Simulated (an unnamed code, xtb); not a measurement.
One start relaxed at several levels (xtb for GFN2-xTB, else the unnamed code in def2-TZVP; the unnamed code runs restricted): C2H6Cl2Si (intended: SMILES C[Si@H](Cl)CCl), torsions set: Cl3-Si2-C4-Cl5 = 180 deg, H6-C1-Si2-Cl3 = -120 deg.

```xyz
11

C      0.6717    -1.0640     0.9179
Si    -0.0302     0.6004     0.4484
Cl    -1.6067     1.0775     1.7421
C     -0.6547     0.5347    -1.3104
Cl     0.6859     0.1295    -2.4061
H      1.7425    -0.9512     1.1845
H      0.5752    -1.7609     0.0602
H      0.1142    -1.4678     1.7878
H      1.0227     1.6208     0.5576
H     -1.4437    -0.2408    -1.3919
H     -1.0768     1.5218    -1.5899
```
Charge 0, spin multiplicity 1.

Bonds are judged by distance (1.2 times the sum of covalent radii, 1.32 for bridging hydrogen, 1.5 where pieces are held stiffly; atoms across a flat four-ring of two O, N, S or halogen bridges, and doubly bridged s-block atoms, are not joined).

```csv
level,first stationary point,lowering from it (kcal/mol),final structure,point group,Cl–Si bonds (Å),C–Cl bonds (Å),C–Si bonds (Å),lowest mode (cm⁻¹),"rough cost (core-s, shared machine)"
GFN2-xTB,minimum,0.0,same bonds,C1,2.024,1.787,1.895 to 1.917,48,-
PBE,minimum,0.0,same bonds,C1,2.084,1.808,1.866 to 1.891,71,300
B3LYP (VWN5),minimum,0.0,same bonds,C1,2.083,1.814,1.861 to 1.886,72,600
```
